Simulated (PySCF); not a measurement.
4-methyl-1,3-thiazole (C4H5NS), SMILES Cc1cscn1. Heavy atoms are numbered as in [CH3:1][c:2]1[cH:3][s:4][cH:5][n:6]1. Hydrogens are named by the atom that carries them.

Geometry: PBE-D3(BJ)/def2-SVP.

Method: PBE0/def2-TZVP (PySCF).

Atomic charges (e), one atom of each kind:

| atom | meta-Löwdin | Löwdin | IAO | Mulliken |
|---|---|---|---|---|
| C1 (CH3) | -0.34 | -0.27 | -0.43 | -0.38 |
| C2 | 0.10 | -0.31 | 0.10 | 0.07 |
| C3 (CH) | -0.31 | -0.40 | -0.37 | -0.17 |
| S4 | 0.26 | 0.67 | 0.31 | (withheld) |
| C5 (CH) | -0.12 | -0.46 | -0.16 | (withheld) |
| N6 | -0.26 | 0.11 | -0.29 | (withheld) |
| H on C1 | 0.12 | 0.13 | 0.15 | 0.13 |
| H on C3 | 0.15 | 0.13 | 0.17 | (withheld) |
| H on C5 | 0.15 | 0.13 | 0.18 | 0.16 |

Q: Fill in the missing entries. (The exact figures need the calculation; the answer reports its results.)

A: 
- S4, Mulliken: 0.05
- C5 (CH), Mulliken: -0.06
- N6, Mulliken: -0.22
- H on C3, Mulliken: 0.15

Q: Give the Mayer and Wiberg (Löwdin basis) orders of the bonds. (The exact figures need the calculation; the answer reports its results.)

A: 
```tsv
bond	Mayer	Wiberg
C1–C2	0.97	1.26
C2–C3	1.67	1.73
C3–S4	1.21	1.56
S4–C5	1.28	1.58
C2–N6	1.25	1.50
C5–N6	1.68	2.03
```
